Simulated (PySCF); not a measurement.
Isomers of CH8AsGa. Method used: PBE0-D3(BJ)/def2-SVP geometry optimisation, gas phase in PySCF. One conformer each; no zero-point energy, no entropy. No frequencies were run at this level. Point groups hold within 0.08 Å.

Question: Rank from lowest to highest electronic energy at this level (kcal/mol).
A. `[CH3][GaH2-][AsH3+]`
B. `C[AsH2+][GaH3-]`

Answer: A (0.0), B (0.1).

Neighbours under 2.5 kcal/mol apart ([CH3][GaH2-][AsH3+] and C[AsH2+][GaH3-]) can change places with a better method, another conformer or zero-point energy.

| SMILES | E (Eh) | E rel (kcal/mol) | dipole (D) | point group | A, B, C (MHz) |
| --- | --- | --- | --- | --- | --- |
| [CH3][GaH2-][AsH3+] | -4202.49008 | 0.0 | 3.42 | Cs | 8285, 1511, 1331 |
| C[AsH2+][GaH3-] | -4202.48998 | 0.1 | 4.57 | – | 9990, 1516, 1372 |

Question: How do the relative energies change in single points at B97-2/pcSseg-2 (no added dispersion term) on the same geometries?

Answer: 
| SMILES | PBE0-D3(BJ)/def2-SVP (kcal/mol) | B97-2/pcSseg-2 (kcal/mol) | shift |
| --- | --- | --- | --- |
| [CH3][GaH2-][AsH3+] | 0.0 | 0.0 | 0.0 |
| C[AsH2+][GaH3-] | 0.1 | 0.5 | +0.4 |

Each column counts from its own lowest isomer. The order is unchanged; the largest shift is 0.4 kcal/mol.

Question: As an exercise, what shares would exp(−E/RT) give at 1000 K from these electronic energies alone (no entropy, no degeneracies)?

Answer: RT = 1.987 kcal/mol: [CH3][GaH2-][AsH3+] 50.9 %, C[AsH2+][GaH3-] 49.1 %.

Wall-clock times with 11 atoms in the input: B97-2/pcSseg-2 NMR shielding (2 runs), 31 to 32 s each; PBE0-D3(BJ)/def2-SVP geometry optimisation (2 runs), 41 to 85 s each. They ran on one thread of AMD EPYC 7R43 (where recorded). Each time covers all that its run computed. Some hosts were shared with other jobs, which can slow a run.
